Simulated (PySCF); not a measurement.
Choosing a molecule for a target property.

Each SMILES stands for a single optimised conformer of the isolated species, non-relativistic unless stated; the electronic structure was computed with PySCF and density fitting.

The conformers computed, where there is a choice (atom-mapped SMILES and torsion angles):
- `[NH2:1][c:2]1[cH:3][cH:4][cH:5][c:6]([F:7])[cH:8]1`: H–N1–C2–C3 20°, H–N1–C2–C3 163°
- `[CH3:1][CH:2]([CH3:3])[c:4]1[cH:5][n:6][n:7][c:8]([F:9])[cH:10]1`: C1–C2–C4–C5 -63°
- `[CH2:1]=[CH:2][c:3]1[cH:4][cH:5][n:6][n:7]1[CH:8]1[CH2:9][CH2:10]1`: C1–C2–C3–C4 1°, N6–N7–C8–C9 -26°
- `[O:1]=[C:2]1[CH:3]=[CH:4][CH2:5][C@@H:6]1[C:7]([Cl:8])([Cl:9])[Cl:10]`: C5–C6–C7–Cl8 59°
- `[CH2:1]=[CH:2][CH2:3][O:4][C:5](=[S:6])[O:7][SiH3:8]`: C1–C2–C3–O4 -133°, C2–C3–O4–C5 -175°, C3–O4–C5–S6 1°, O4–C5–O7–Si8 -1°
- `[CH:1]#[C:2][C:3]([NH2:4])=[O:5]`: H–N4–C3–C2 180°, H–N4–C3–C2 0°

Question: Wanted: smallest rotational constant between 0.7 GHz and 1 GHz (GFN2-xTB) and HOMO energy above -6.7 eV (PBE0/pcSseg-1), at GFN2-xTB geometries. Which candidate meets both?
A. `Nc1cccc(F)c1`
B. `ClC([C@H]1CC=CC1=O)(Cl)Cl`
C. `CC(C)c1cnnc(F)c1`
D. `C1C(C1)n1c(ccn1)C=C`

Answer: D. Computed values:
```
                  species  smallest rotational constant  HOMO energy
ClC([C@H]1CC=CC1=O)(Cl)Cl                     0.648 GHz     -7.56 eV
         CC(C)c1cnnc(F)c1                     0.740 GHz     -6.96 eV
      C1C(C1)n1c(ccn1)C=C                     0.807 GHz     -6.41 eV
             Nc1cccc(F)c1                     1.221 GHz     -6.12 eV
```

Question: Wanted: electronic spatial extent ⟨r²⟩ about the centre of nuclear charge between 430 bohr² and 1400 bohr² (B3LYP/def2-SVPD) and lowest singlet excitation above 4.5 eV (TDDFT B3LYP/def2-SVPD), at GFN2-xTB geometries. Which candidate meets both?
A. `C=CCOC(=S)O[SiH3]`
B. `C[SiH]1OC(=O)C(=O)O1`
C. `N#CSC#N`
D. `C#CC(N)=O`

Answer: C. Computed values:
```csv
species,electronic spatial extent ⟨r²⟩ about the centre of nuclear charge,lowest singlet excitation
C#CC(N)=O,390 bohr²,4.79 eV
N#CSC#N,469 bohr²,5.31 eV
C[SiH]1OC(=O)C(=O)O1,1033 bohr²,4.17 eV
C=CCOC(=S)O[SiH3],1776 bohr²,3.81 eV
```

Wall times: TDDFT B3LYP/def2-SVPD (4 runs, 5 to 16 atoms), 4.2 to 51 s each; PBE0/pcSseg-1 NMR shielding (4 runs, 14 to 20 atoms), 20 to 61 s each. They ran on one thread of various Arm Neoverse processors (where recorded). This isn't a like-for-like benchmark. Some hosts were shared with other jobs.
